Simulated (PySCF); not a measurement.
Q: Write Cartesian coordinates for `CC(=O)O[SiH](N)N` as optimised with PBE0-D3(BJ)/def2-SVP.

A: 
```xyz
15
C2H8N2O2Si angstrom
C      2.7234   -0.0979   -0.1967
C      1.3196    0.1714   -0.6528
O      1.0289    0.8308   -1.6220
O      0.4030   -0.3956    0.1326
Si    -1.2635   -0.2538   -0.3026
N     -1.9740   -1.0171    1.0578
N     -1.9184    1.3167   -0.4204
H      2.9063   -1.1828   -0.1862
H      2.8508    0.2591    0.8357
H      3.4368    0.3993   -0.8629
H     -1.3786   -0.9084   -1.6319
H     -1.4721   -1.7604    1.5287
H     -2.9766   -1.1501    1.1062
H     -2.0214    1.8723    0.4214
H     -1.6765    1.8889   -1.2220
```

Any rigid rotation of these coordinates is as good. Atoms count from 1 in this order. N6 (silicon-bound nitrogen) has angles 120.5°, 119.4° and 111.8°, sum 351.7°, 0.20 Å off the plane of its three neighbours. Of the pairs four or more bonds apart, O3···N7 is among the closest relative to their van der Waals radii: 3.22 Å, 105 % of the sum of Bondi's values. Si5 (oxygen-bound silicon) is distorted tetrahedral (angles from 99.4° to 118.8°). The C–O distances run from 1.208 Å (C2=O3, drawn double) to 1.334 Å (C2–O4, drawn single), a spread of 0.126 Å.

Bonds between heavy atoms (Å): C1–C2 1.500, C2=O3 1.208, C2–O4 1.334, O4–Si5 1.728, Si5–N6 1.714, Si5–N7 1.706.

The calculation used PBE0-D3(BJ)/def2-SVP geometry optimisation, gas phase in PySCF.

Point group: C1 (no symmetry element, even within 0.4 Å). PBE0-D3(BJ)/def2-SVP frequencies: not computed here. One conformer, not necessarily the lowest (C1–C2–O4–Si5 -177°, C2–O4–Si5–N6 -176°, O4–Si5–N6–H -31° and -177°, O4–Si5–N7–H -68° and 74°).

The PBE0-D3(BJ)/def2-SVP geometry optimisation behind this (15 atoms in its input) took 5.2 min of wall time on one thread of Arm Neoverse N1, with a peak memory of 0.61 GiB. The host was shared with other jobs.
